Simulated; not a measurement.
Problem. All-electron atom: Es2+ in [Rn] 5f11. Method: scalar-relativistic Kohn-Sham, LDA (Slater exchange, Perdew-Wang correlation), spin-polarised, spherical densities, finite nucleus; open shells are filled with parallel spins first (spin-orbit coupling, left out, can overturn this in heavy ions); Fermi nuclear charge, rms radius 5.85 fm (estimated from 0.836 A^(1/3) + 0.57 fm); hard spherical wall at 6 bohr; computed with a radial shooting solver on a logarithmic mesh with Libxc functionals. Some entries of the table are withheld. Estimate them.

orbital  occ.  eigenvalue (hartree)  <1/r> (bohr^-1)  <r> (bohr)
1s down     1             -5104.543            140.7     0.01221
1s up       1             -5104.542            140.7     0.01221
2s up       1             -982.8375            33.23     0.05118
2s down     1             -982.8366            33.23     0.05118
2p up       3             -794.2598            26.55     0.04874
2p down     3             -794.2589            26.55     0.04874
3s up       1             -254.2296            12.16      0.1323
3s down     1             -254.2152            12.16      0.1323
3p up       3             -202.7543            10.31      0.1382
3p down     3             -202.7392            10.31      0.1382
3d up       5             -162.9248            9.473      0.1262
3d down     5             -162.9124            9.473      0.1262
4s up       1             -67.78415            5.330      0.2843
4s down     1             -67.77350            5.330      0.2843
4p up       3             -51.01492            4.591      0.3095
4p down     3             -51.00502            4.591      0.3095
4d up       5             -35.85872            4.143      0.3199
4d down     5             -35.84780            4.143      0.3199
4f up       7             -20.42185            3.805      0.3101
4f down     7             -20.40670            3.805      0.3101
5s up       1             -15.93464            2.465      0.5778
5s down     1             -15.88982            2.468      0.5773
5p up       3             -10.55818            2.097      0.6550
5p down     3             -10.50313            2.100      0.6544
5d up       5              -5.39529            1.758      0.7583
5d down     5              -5.33292            1.760      0.7577
6s up       1              -2.70245            1.042       1.274
6s down     1              -2.64862            1.037       1.279
6p up       3              -1.46378           0.8000       1.614
6p down     3              -1.42560           0.7924       1.628
5f up       7              -0.73435            1.183       1.135
5f down     4              -0.67611            1.172       1.152
7s up       0              -0.56404           0.4122       3.013
7s down     0              -0.55484           0.4095       3.031
6d up       0              -0.48878              (1)       2.489
6d down     0              -0.47325              (2)       2.524
7p up       0              -0.29893           0.3621       3.459
7p down     0              -0.29157           0.3615       3.470

Solution. 
(1) 6d up <1/r> (bohr^-1): 0.4978
(2) 6d down <1/r> (bohr^-1): 0.4894

Cost: the calculation behind this took 0.44 s (wall time) on one thread (processor not recorded).
